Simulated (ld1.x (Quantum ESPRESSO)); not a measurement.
**LDA (PZ) TM semilocal dataset for At, scalar-relativistic all-electron reference.**

| Quantity | Value |
| --- | --- |
| Element | At (Z = 85) |
| Generator | ld1.x (Quantum ESPRESSO) 7.5 |
| Type | norm-conserving Troullier–Martins (semilocal form) |
| Functional | LDA (PZ) |
| Relativity | scalar-relativistic |
| Frozen core | [Xe] 4f14 |
| Valence charge | 17 |
| Reference configuration | 5d10 6s2 6p4.5 (charge +0.5) |
| Partial waves | 6p (bound): rc 1.65 bohr; 5d (bound): rc 1.40 bohr; 6s (bound): rc 1.80 bohr |
| Local potential | the s channel |
| Core correction | a·sin(br)/r model core, default radius (core density twice the valence density) |

All-electron outer shells of the reference configuration (LDA (PZ), scalar-relativistic, ld1.x):

| shell | level (eV) | outermost node (bohr) | outermost maximum (bohr) |
| --- | --- | --- | --- |
| 5s | -191.08 | 0.43 | 0.74 |
| 5p | -121.25 | 0.46 | 0.81 |
| 5d | -44.07 | 0.49 | 0.97 |
| 6s | -23.79 | 0.93 | 1.70 |
| 6p | -10.66 | 1.07 | 2.13 |

What the tests gave:

* Cutoffs needed: 70 Ry and 140 Ry (the cutoffs (Ry, on a coarse ladder) from which the occupation-weighted sum of valence levels, in a spherical-Bessel basis at the reference potential, stays within 10 and 1 mRy of its value at 400 Ry)
* Ghost test: no extra level below or beside the all-electron valence levels (p, d, s tested); the semilocal form is local in each channel, so this says nothing of the separable form that plane-wave codes build from it (spherical-Bessel basis up to 400 Ry, 20 bohr box)
* Largest excitation error: +24 meV (all-electron minus pseudo) for 5d10 6s2 6p1, out of 7 test configurations

Generation and tests took about 3.1 s on one core of a shared server CPU.
